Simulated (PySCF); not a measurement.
## Inner-shell spinors of the heavy atoms in `[PbH4]`, H₄Pb

Geometry:
```
atom   x (Å)   y (Å)   z (Å)
 Pb1  -0.092   0.038  -0.043
  H2   1.408  -0.684   0.518
  H3  -1.015  -1.151  -0.950
  H4  -1.035   0.582   1.337
  H5   0.269   1.410  -1.080
```

Method: core levels at PBE0/pcJ-1 (dyall-v2z on Pb), no solvent, finite nuclei, PBE0-D3(BJ)/def2-SVP geometry; PySCF integrals, density fitting.

Spinor energies are not binding energies: they lack relaxation and carry the functional's self-interaction error, while the splittings of deep shells compare well with spectra.

Q: List the spinor energies −ε of Pb1 between 25 eV and 9 keV with their spin–orbit splittings (spin–orbit X2C-1e with SNSO screening).

A: 
```
shell  −ε (eV)  splitting (eV)
   3s   3802.1                
3p1/2   3518.2          489.42
3p3/2   3028.8                
3d3/2   2563.1          104.09
3d5/2   2459.0                
   4s    870.8                
4p1/2    747.5          120.36
4p3/2    627.1                
4d3/2    426.2           22.75
4d5/2    403.4                
4f5/2   141.44            5.04
4f7/2   136.40                
   5s   149.56                
5p1/2   106.97           22.54
5p3/2    84.44                
5d3/2    25.15            2.67
```

Q: What binding energies does ΔSCF with one localised hole give?

A: 
| atom | line | binding energy (eV) | −ε less binding energy (eV) | partner line (eV) |
| --- | --- | --- | --- | --- |
| Pb1 | 4f7/2 | 143.29 | -6.89 | 4f5/2 148.33 |

−ε falls short of the binding energy where the functional's self-interaction lifts the orbital by more than relaxation lowers the ion. The partner line adds the orbital splitting. Absolute values are off by a few eV, shifts between compounds are better.

Timing: the PySCF run behind this (5 atoms in its input) took 34 s on one thread of Intel Xeon 6975P-C, with a peak memory of 0.94 GiB. The host was shared, so the time is rough.
